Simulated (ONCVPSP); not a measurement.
# Fr (Z = 87): excitation energies, all-electron against ONCV

ONCVPSP 4.0.1 input, shortened (lines: element, Z, core and valence counts, functional; n l f; lmax; l rc ep ncon nbas qcut; lloc lpopt rc5 dvloc0; l nproj debl; icmod fcfact rcfact), BLYP, scalar-relativistic:

```
  Fr 87.00   13    3  -106131      upf
    1    0    2.00
    2    0    2.00
    2    1    6.00
    3    0    2.00
    3    1    6.00
    3    2   10.00
    4    0    2.00
    4    1    6.00
    4    2   10.00
    4    3   14.00
    5    0    2.00
    5    1    6.00
    5    2   10.00
    6    0    2.00
    6    1    6.00
    7    0    0.50
    2
    0    3.30    0.00    3    7    4.80
    1    2.85    0.00    4    7    5.20
    2    2.55    0.18    4    8    3.40
    4    1    1.60    2.00
    0    2    1.20
    1    3    3.20
    2    2    1.60
    0    0.00    0.00
```

In the d channel the program set the typed energies aside and used 0.050, 1.650 Ha.

Energies are relative to the spin-unpolarised reference configuration 6s2 6p6 7s0.5; without spin polarisation the order of configurations can differ from experiment.

(1) Give the all-electron excitation energy and the error of the potential for: 6s2 6p6 7s1; 6s2 6p6 7s0; 6s2 6p6 7s0 7p1; 6s2 6p5 7s1.

Note: no bound ghost flagged; GHOST(+) flagged for s at 37.0 eV, p at 233.6 eV.

## Answers

(1)

```tsv
valence configuration	charge	ΔE all-electron (eV)	error AE − PS (meV)
6s2 6p6 7s1	0	-1.528	+0.2
6s2 6p6 7s0	+1	2.525	0.0
6s2 6p6 7s0 7p1	0	0.173	+0.6
6s2 6p5 7s1	+1	14.524	-1.2
```

The ONCVPSP run behind this took 4.7 s (wall time) on one thread (processor not recorded).
